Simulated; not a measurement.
A set of 12 reactions (ligand exchange), with CCSD(T)/CBS values in kJ/mol:

```tsv
reaction	ΔE
`O[SiH2][SiH](F)F` + `C[NH][GeH3]` → `C[N]([GeH3])[SiH2]O` + `F[SiH2]F`	-103.4
`F[SiH](S)[O][GaH2]` + `[GeH3][TeH]` → `[GaH2][Te][GeH3]` + `O[SiH](F)S`	-29.9
`C[SiH2][O][GaH2]` + `NB(O)F` → `C[SiH2]OB(N)F` + `[OH][GaH2]`	0.2
`N=C(F)[S][GeH3]` + `NCS` → `SC[NH][GeH3]` + `N=C(F)S`	35.3
`C[SiH2][O][GaH2]` + `[OH][GeH2][SH]` → `[OH][GeH2][S][GaH2]` + `C[SiH2]O`	-53.4
`[SH][GaH][CH2][SbH2]` + CH₃OH → `C[O][GaH][SH]` + `[CH3][SbH2]`	-45.3
`[CH3][AlH][CH](F)S` + `NBO` → `[CH3][AlH][O]BN` + `FCS`	-144.4
`[F][GeH2][O][GeH3]` + `[SiH3][SiH2]S` → `[SiH3][SiH2][S][GeH3]` + `[OH][GeH2][F]`	-19.8
`C[Se][Si](F)(F)F` + HI → `F[Si](F)(F)I` + `C[SeH]`	-12.1
`[Cl][SnH]([Cl])[GeH3]` + H–F → `[F][SnH]([Cl])[Cl]` + GeH₄	7.4
`C=C[SiH](F)C#N` + H–F → `N#C[SiH](F)F` + `C=C`	-132.8
`[NH2][Zn][SiH2]F` + `O[SiH2][SiH3]` → `F[SiH2]O[SiH2][SiH3]` + `[NH2][ZnH]`	-117.9
```

Gas-phase electronic energies from the program, PBE0-D4/def2-TZVP geometries. CBS: MP2 limit from def2 TZ/QZ plus the TZ coupled-cluster correction, frozen cores. This one scheme is used for every species. DFT in def2-TZVPP. B3LYP here is the variant with VWN-RPA as its local correlation; programs differ in this. Elements past krypton have def2 core potentials. For Ga, Ge, I, Sb, Se, Sn, Te outer-core shells are correlated without core-valence functions, which leaves a few kJ/mol of doubt a bond. Scalar relativity is left out up to krypton. Each species was taken in one conformer, which may not be the lowest. Close contacts that the SMILES don't draw, and that count in the energies: Ga···S 2.65 Å in `F[SiH](S)[O][GaH2]`; Ga···O 2.10 Å in `[OH][GeH2][S][GaH2]`; S···Al 2.59 Å in `[CH3][AlH][CH](F)S`.

**Question.** Give the mean, mean absolute and largest difference (level minus CCSD(T)/CBS, kJ/mol) for: B3LYP-D4, ωB97X-V, ωB97M-V, B2PLYP, PBE, r2SCAN, MP2/def2-TZVPP, CCSD/def2-TZVPP, CCSD(T)/def2-TZVPP, HF/def2-QZVPP, MP2/def2-QZVPP, SCS-MP2/def2-QZVPP, MP2/CBS(def2), CCSD/CBS(def2). (Best estimate.)

**Answer.** Computed: 
| level | mean | mean absolute | largest |
| --- | --- | --- | --- |
| B3LYP-D4 | 0.4 | 4.1 | 12.3 |
| ωB97X-V | 0.1 | 5.0 | -14.5 |
| ωB97M-V | -0.2 | 2.9 | -8.4 |
| B2PLYP | -1.7 | 5.6 | -13.7 |
| PBE | 5.6 | 9.5 | 30.0 |
| r2SCAN | 0.2 | 5.4 | -12.6 |
| MP2/def2-TZVPP | -1.7 | 3.4 | -13.2 |
| CCSD/def2-TZVPP | -0.9 | 4.7 | -7.7 |
| CCSD(T)/def2-TZVPP | -0.1 | 3.5 | 8.7 |
| HF/def2-QZVPP | -8.6 | 16.3 | -38.1 |
| MP2/def2-QZVPP | -1.9 | 2.8 | -12.0 |
| SCS-MP2/def2-QZVPP | -2.7 | 5.6 | -9.5 |
| MP2/CBS(def2) | -1.6 | 3.7 | -10.5 |
| CCSD/CBS(def2) | -0.8 | 2.0 | -6.6 |

The largest T1 diagnostic in the set is 0.016, for `[NH2][ZnH]` (customary mark 0.02).

CCSD(T)/CBS is a level of theory with its own doubt, and the functionals carry their triple-zeta basis error, so these figures describe this set and don't rank the functionals.

Wall times of runs on species here (2 to 14 atoms): PBE0-D4/def2-TZVPP single point (46 runs), 0.15 to 6 s each on 2 to 4 threads, plus one NVIDIA H100 GPU for 2 of the runs; wB97X-V/def2-TZVPP single point (46 runs), 0.4 to 14 s each on 2 to 4 threads, plus one NVIDIA H100 GPU for 2 of the runs; CCSD(T)/def2-QZVPP single point (11 runs), 0.75 s to 2.7 min each on 2 to 4 threads, plus one NVIDIA H100 GPU for 6 of the runs; wB97M-V/def2-TZVPP single point (46 runs), 0.55 to 21 s each on 2 to 4 threads, plus one NVIDIA H100 GPU for 2 of the runs; PBE0-D4/def2-TZVP relaxation (46 runs), 0.76 s to 3.1 min each on 2 to 4 threads, plus one NVIDIA H100 GPU for 2 of the runs; PBE0-D4/def2-TZVP vibrational analysis (38 runs), 1.2 s to 4.4 min each on 2 to 4 threads. They ran on various AMD EPYC, Arm Neoverse and Intel Xeon processors (where recorded). Some hosts and some GPUs were shared, and the program was a development build.
